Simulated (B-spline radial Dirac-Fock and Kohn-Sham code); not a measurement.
# Rf⁴⁺ 5f7/2: cross section and angular parameters

System: Rf⁴⁺ in the configuration [Rn] 5f14 (predicted ground configuration); threshold 64.24 eV (orbital energy of the model). The computed values come from a radial atomic solver: Dirac-Hartree-Slater photoionisation with a Latter tail; cross sections with all multipoles, angular parameters from the dipole term and its interference with E2.

For linearly polarised light dσ/dΩ = σ/(4π) [1 + β P₂(cos θ) + (δ + γ cos²θ) sin θ cos φ], with θ from the polarisation vector and φ the angle between the beam and the projection of the electron momentum on the plane normal to the polarisation.

| hν (eV) | σ (kb) | β | γ | δ |
| --- | --- | --- | --- | --- |
| 80 | 11400 | 0.516 | -0.002 | 0.004 |
| 86.8 | 13100 | 0.405 | -0.003 | 0.005 |
| 128 | 11600 | 0.404 | -0.012 | 0.004 |
| 150 | 6990 | 0.554 | -0.023 | 0.001 |
| 188 | 2030 | 0.945 | -0.079 | -0.004 |
| 211 | 817 | 1.281 | -0.170 | -0.002 |
| 251 | 139 | 1.837 | -0.663 | 0.068 |
| 400 | 233 | -0.251 | 0.069 | 0.042 |
| 432 | 265 | -0.072 | 0.080 | 0.028 |
| 546 | 300 | 0.316 | 0.061 | 0.005 |
| 691 | 265 | 0.579 | 0.016 | -0.002 |
| 758 | ? | ? | ? | ? |
| 798 | 228 | 0.704 | -0.010 | -0.001 |
| 800 | 227 | 0.706 | -0.011 | -0.001 |
| 1000 | 164 | 0.861 | -0.037 | 0.007 |
| 1060 | 148 | 0.894 | -0.040 | 0.009 |
| 1140 | 130 | 0.932 | -0.040 | 0.013 |
| 1486.9 | 75.2 | 1.041 | -0.011 | 0.029 |
| 2320 | 25.1 | 1.126 | 0.162 | 0.064 |
| 3900 | 5.54 | 1.104 | 0.547 | 0.122 |
| 5140 | 2.28 | 1.055 | 0.813 | 0.164 |
| 5414.7 | 1.92 | 1.044 | 0.867 | 0.173 |
| 9160 | 0.297 | 0.905 | 1.444 | 0.299 |
| 9850 | 0.226 | 0.883 | 1.524 | 0.321 |
| 10600 | 0.171 | 0.861 | 1.604 | 0.345 |

Task: Give the values at 758 eV.

Result: σ = 242 kb, β = 0.662, γ = -0.001, δ = -0.001.
